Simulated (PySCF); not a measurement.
The aim was a calculation of carbon tetrabromide (CBr4), singlet, geometry from GFN2-xTB with CAMB3LYP/STO-3G (PySCF).

Input for PySCF:
```python
from pyscf import gto, scf, dft

mol = gto.M(
    atom='''
Br    1.889857   -0.406574   -0.169429
C    -0.000000    0.000000    0.000000
Br   -0.297246    1.874345   -0.405025
Br   -0.581087   -0.369803    1.814153
Br   -1.011524   -1.097968   -1.239699
''',
    basis='sto-3g',
    charge=0,
    spin=0,
    verbose=4,
)

mf = dft.RKS(mol)
mf.xc = 'camb3lyp'
mf.disp = 'd3-bj'
mf.kernel()
mf.analyze()
```

The log (banner, timings and long lists left out):

```
number of shells = 35
number of NR pGTOs = 231
number of NR cGTOs = 77
basis = sto-3g
ecp = {}

******** <class 'pyscf.dft.rks.RKS'> ********
method = RKS
initial guess = minao
damping factor = 0
level_shift factor = 0
DIIS = <class 'pyscf.scf.diis.CDIIS'>
diis_start_cycle = 1
diis_space = 8
diis_damp = 0
SCF conv_tol = 1e-09
SCF conv_tol_grad = None
SCF max_cycles = 50
direct_scf = True
direct_scf_tol = 1e-13
XC library pyscf.dft.libxc version 7.1.2
    S. Lehtola, C. Steigemann, M. J. T. Oliveira, and M. A. L. Marques,  SoftwareX 7, 1–5 (2018)
XC functionals = camb3lyp
    T. Yanai, D. P. Tew, and N. C. Handy,  Chem. Phys. Lett. 393, 51 (2004)
radial grids:
    Treutler-Ahlrichs [JCP 102, 346 (1995); DOI:10.1063/1.469408] (M4) radial grids

becke partition: Becke, JCP 88, 2547 (1988); DOI:10.1063/1.454033
pruning grids: <function nwchem_prune>
grids dens level: 3
symmetrized grids: False
atomic radii adjust function: <function treutler_atomic_radii_adjust>
small_rho_cutoff = 0
Set gradient conv threshold to 3.16228e-05
Initial guess from minao.
tot grids = 95816
Traceback (most recent call last):
  File "input.py", line 20, in <module>
  File "<string>", line 2, in kernel
  File "site-packages/pyscf/scf/hf.py", line 2099, in scf
  File "site-packages/pyscf/scf/hf.py", line 133, in kernel
  File "site-packages/pyscf/scf/hf.py", line 311, in energy_tot
  File "site-packages/pyscf/scf/dispersion.py", line 256, in check_disp
ValueError: Unknown dispersion version d3-bj.
```

### Question
Find the mistake and give the fix.

### Answer
The dispersion key is misspelt. The program stops before any SCF cycle: `ValueError: Unknown dispersion version d3-bj.`. Mend: drop it, as the mended run does, or spell it d3bj.
```diff
 mf.xc = 'camb3lyp'
-mf.disp = 'd3-bj'
 mf.kernel()
```
The mended run converges to -10221.90872 Eh.
